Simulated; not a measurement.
`P[SiH2]CCl` + `[SeH][SiH2][TeH]` → `ClC[SiH2][TeH]` + `P[SiH2][SeH]`  (redistribution)

Computed with an electronic-structure code on PBE0-D4/def2-TZVP structures; ΔE is electronic, products minus reactants. CCSD(T)/CBS is the MP2 limit (def2-TZVPP, def2-QZVPP) plus CCSD(T) − MP2 in def2-TZVPP, frozen cores. Elements past krypton have def2 core potentials. For Se, Te outer-core shells are correlated without core-valence functions, which leaves a few kJ/mol of doubt a bond. Scalar relativity is left out up to krypton. One conformer a species, not always the lowest.

| species | CCSD(T)/CBS(def2) energy (Eh) |
| --- | --- |
| `P[SiH2]CCl` | -1131.45718 |
| `[SeH][SiH2][TeH]` | -2959.95331 |
| `ClC[SiH2][TeH]` | -1057.66196 |
| `P[SiH2][SeH]` | -3033.74999 |

Task: Work out ΔE.

Result: ΔE = (-1057.66196) + (-3033.74999) − (-1131.45718) − (-2959.95331) = -0.00146 Eh = -0.9 kcal/mol.

Largest T1 diagnostic among the species: 0.012.

Wall-clock times of runs on species here: PBE0-D4/def2-TZVP vibrational analysis (3 runs), 45 s to 3.4 min each. They ran on 2 to 4 threads of Arm Neoverse V1 or Intel Xeon 6975P-C. Shared hosts; development build.
